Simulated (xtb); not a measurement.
ClIn, septet, at a GFN2-xTB geometry of the parent state (such geometries of metal compounds can be far from the true shape) (a higher spin typed on purpose: for a closed-shell molecule this is an excited state).

Input for xtb:
```
$ xtb mol.xyz --gfn 0 --chrg 0 --uhf 6 --json

# file mol.xyz
2

In    -0.00000000    -0.00000000    -0.63631162
Cl     0.00000000     0.00000000     1.83407468
```

Q: What does this run give for the partial charges in atom order, total energy?

A: 
```yaml
partial_charges_in_atom_order: In1 0.29, Cl2 -0.29
total_energy: -4.7403 Eh
```
